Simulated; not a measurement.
All-electron atom: Ce5+ in [Kr] 4d10 5s2 5p5.

Method: Dirac Kohn-Sham, PBEsol, spin-unpolarised, spherical densities, point nucleus; open shells fill j = l - 1/2 first; computed with a radial shooting solver on a logarithmic mesh with Libxc functionals.

Energy parts (eV):
total: -241002.82
kinetic: 258586.11
electron-nucleus: -584001.52
Hartree: 89981.52
exchange-correlation: -5568.93

Orbitals (lengths in bohr, moments of r in powers of bohr):
orbital  occ.  eigenvalue (eV)      <r>  small-component weight
1s1/2       2        -40277.80  0.02458                4.61e-02
2s1/2       2        -6497.879   0.1048                1.00e-02
2p1/2       2        -6138.692  0.08797                1.00e-02
2p3/2       4        -5692.453  0.09417                9.44e-03
3s1/2       2        -1447.723   0.2784                3.06e-03
3p1/2       2        -1295.637   0.2682                3.00e-03
3p3/2       4        -1207.967   0.2804                2.84e-03
3d3/2       4        -941.8859   0.2514                2.72e-03
3d5/2       6        -923.0603   0.2552                2.67e-03
4s1/2       2        -340.4450   0.6351                9.55e-04
4p1/2       2        -283.8138   0.6530                8.90e-04
4p3/2       4        -264.7041   0.6797                8.36e-04
4d3/2       4        -171.5125   0.7303                6.96e-04
4d5/2       6        -168.1225   0.7395                6.82e-04
5s1/2       2         -92.6366    1.437                2.42e-04
5p1/2       2         -75.6564    1.562                2.07e-04
5p3/2       3         -72.1862    1.620                1.95e-04

The highest occupied level is 5p3/2 at -72.186 eV. For comparison, the ionisation energy in NIST's Atomic Spectra Database is 78 eV (semi-empirical). In exact Kohn-Sham theory the highest level is minus the ionisation energy, but local and semilocal functionals leave it too shallow, through self-interaction and a potential that decays too fast; potentials with the right tail come closer. Summed over all electrons, <r^2> = 30.68 bohr^2, which gives a Langevin (diamagnetic) susceptibility term of -24.3 x 10^-6 cm^3/mol.

Beside tabulated values, note that spin-unpolarised runs miss the spin-polarisation part of the exchange energy of open shells.

Run time: the run behind this took 0.13 s of wall time on one thread (processor not recorded).
